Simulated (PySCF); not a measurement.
Spinor energies of Es⁹⁰⁺ (einsteinium, charge +90)

Start: [He] 2s2 2p5; 2p1/2 filled at m_j = -1/2, +1/2; 2p3/2 filled at m_j = -1/2, +1/2, +3/2. Calculated with PySCF 2.14 in an uncontracted even-tempered set (16 s from 94 bohr⁻², ratio 2.4; 14 p from 120 bohr⁻², ratio 2.4; 5 d from 410 bohr⁻², ratio 2.6; 4 f from 610 bohr⁻², ratio 2.6): generalised Hartree-Fock with the X2C-1e Hamiltonian and a Gaussian nucleus; one run each with spin-orbit coupling (SO) switched off, then screened by Boettger's factors.

```csv
spinor shell,electrons,"ε, spin-free (eV)","ε, screened SO (eV)",weight of nominal j (screened SO),"rms radius, screened SO (bohr)"
1s1/2,2,-149889.1,-149754.8,1.000,0.0136
2s1/2,2,-36688.1,-36650.2,1.000,0.0542
2p1/2,2,-31642.7,-35950.6,1.000,0.0449
2p3/2,3,-31642.7,-30200.9,1.000,0.0548
```

```csv
quantity,spin-free,screened SO
E (hartree),-20357.66370,-20520.29209
M_J,3/2,3/2
⟨J²⟩,3.750,3.750
⟨L²⟩,2.000,2.104
⟨S²⟩,0.750,0.854
```

Each row is a mean over spinors that exchange with the open shell spreads, by up to 95.893 eV (2s1/2).

Breit and QED terms are absent; they matter most for the inner s and p1/2 levels.

Densities and radii are taken from the X2C orbitals without a picture-change correction, which distorts them close to the nucleus.

Without spin-orbit coupling the j labels of p, d and f shells carry no meaning; the spin-free column gives the mean over the occupied spinors of each nl shell.

Timing: two timed runs behind this needed 9.2 s of wall time each, on one thread of Arm Neoverse N1. The hosts were shared with other jobs, which can slow a run. Work shared with other runs, such as the integrals, isn't counted.
